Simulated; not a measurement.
Results of a calculation; reference values are marked as such.
Ru4+, 40 electrons, occupied as [Kr] 4d4 (the NIST ground configuration).

Code: a radial shooting solver on a logarithmic mesh with Libxc functionals. Model: Dirac Kohn-Sham, PBE, spin-unpolarised, spherical densities, finite nucleus; open shells fill j = l - 1/2 first; Fermi nuclear charge, rms radius 4.4809 fm.

Energy parts (hartree):
| part | energy |
|---|---|
| total | -4527.80803 |
| kinetic | 4711.94091 |
| electron-nucleus | -10877.68582 |
| Hartree | 1769.95932 |
| exchange-correlation | -132.02243 |

Orbitals (lengths in bohr, moments of r in powers of bohr; <r^-3> diverges for s and p1/2):
orbital  occ.  eigenvalue (hartree)   <1/r>      <r^4>      <r>  <r^-3>
1s1/2       2             -807.6629   45.88  5.909e-06  0.03344       -
2s1/2       2             -117.7626   10.49   0.001074   0.1453       -
2p1/2       2             -108.9607   10.47  0.0007079   0.1236       -
2p3/2       4             -104.1496   9.920  0.0008015   0.1284    2801
3s1/2       2             -22.32105   3.626    0.05305   0.4023       -
3p1/2       2             -18.90699   3.528    0.05387   0.3955       -
3p3/2       4             -18.09002   3.395    0.05962   0.4061   482.7
3d3/2       4             -12.05004   3.218    0.05823   0.3818   72.13
3d5/2       6             -11.89078   3.183    0.06015   0.3853   68.43
4s1/2       2              -4.66270   1.370      1.924    1.004       -
4p1/2       2              -3.62668   1.259      2.683    1.077       -
4p3/2       4              -3.49510   1.221      2.955    1.104   78.00
4d3/2       4              -1.91233  0.9640      7.979    1.365   7.785
4d5/2       0              -1.89551  0.9556      8.217    1.375   7.364

The highest occupied level is 4d3/2 at -52.037 eV. For comparison, the ionisation energy in NIST's Atomic Spectra Database is 59 eV (theoretical). In exact Kohn-Sham theory the highest level is minus the ionisation energy, but local and semilocal functionals leave it too shallow, through self-interaction and a potential that decays too fast; potentials with the right tail come closer.

Beside tabulated values, note that spin-unpolarised runs miss the spin-polarisation part of the exchange energy of open shells.

Run time: the run behind this took 0.14 s (wall time) on one thread (processor not recorded).
